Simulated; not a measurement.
The cluster VC₆⁺. The state is a singlet with charge 1. Geometry PBE-D4/def2-SVP.

Cartesian coordinates in Å:
```
V -0.009 -0.005 0.003
C 1.369 -2.794 -0.872
C 1.936 -3.942 -1.228
C 0.817 -1.676 -0.521
C -1.363 2.797 0.869
C -1.930 3.946 1.226
C -0.821 1.674 0.523
```

HSE06 is defined as in plane-wave codes, on full-range PBE exchange. The restricted singlet is unstable towards broken spin symmetry at other levels; at PBE-D4/def2-SVP, PBE0-D4/def2-SVP, PBE0-D4/def2-TZVP, HSE06-D4/def2-TZVP this wasn't settled. At PBE-D4/def2-TZVP the restricted singlet is unstable: a solution with broken spin symmetry lies lower. Another isomer (singlet) lies 4.53 eV lower at PBE0-D4/def2-TZVP; other spin states weren't run for this one.

Question: Estimate the orbital energies around the gap (eV) with PBE-D4/def2-SVP, PBE-D4/def2-TZVP, PBE0-D4/def2-SVP, PBE0-D4/def2-TZVP, HSE06-D4/def2-TZVP.

Answer: 
| orbital | PBE-D4/def2-SVP | PBE-D4/def2-TZVP | PBE0-D4/def2-SVP | PBE0-D4/def2-TZVP | HSE06-D4/def2-TZVP |
| --- | --- | --- | --- | --- | --- |
| HOMO−5 | -13.50 | -13.50 | -14.62 | -14.58 | -14.17 |
| HOMO−4 | -13.50 | -13.50 | -14.62 | -14.58 | -14.17 |
| HOMO−3 | -11.56 | -11.72 | -13.34 | -13.46 | -13.04 |
| HOMO−2 | -11.51 | -11.66 | -13.29 | -13.39 | -12.97 |
| HOMO−1 | -11.37 | -11.36 | -12.22 | -12.17 | -11.82 |
| HOMO | -11.37 | -11.36 | -12.22 | -12.17 | -11.82 |
| LUMO | -11.24 | -11.23 | -9.10 | -9.11 | -9.53 |
| LUMO+1 | -11.24 | -11.23 | -9.10 | -9.10 | -9.53 |
| LUMO+2 | -10.12 | -10.13 | -9.08 | -9.09 | -9.44 |
| LUMO+3 | -9.80 | -9.82 | -9.08 | -9.09 | -9.44 |
| LUMO+4 | -9.80 | -9.82 | -8.41 | -8.41 | -8.82 |
| LUMO+5 | -8.52 | -8.53 | -7.47 | -7.43 | -7.84 |

Cost: 5 timed runs behind this (inputs of 7 atoms) needed 3.9 to 17 s of wall time each (median 15 s), on 4 threads of Arm Neoverse V2. For example: PBE-D4/def2-SVP single point, 3.9 s; PBE0-D4/def2-SVP single point, 6 s; PBE0-D4/def2-TZVP single point, 15 s; PBE-D4/def2-TZVP single point, 17 s. Launch command: `dft run in.yaml --threads 4 --pin off --events-out ev --progress --plain --max-ram 4787MiB`. The times give a sense of scale, and aren't a controlled comparison. The hosts were shared with other jobs. The program was a development build.
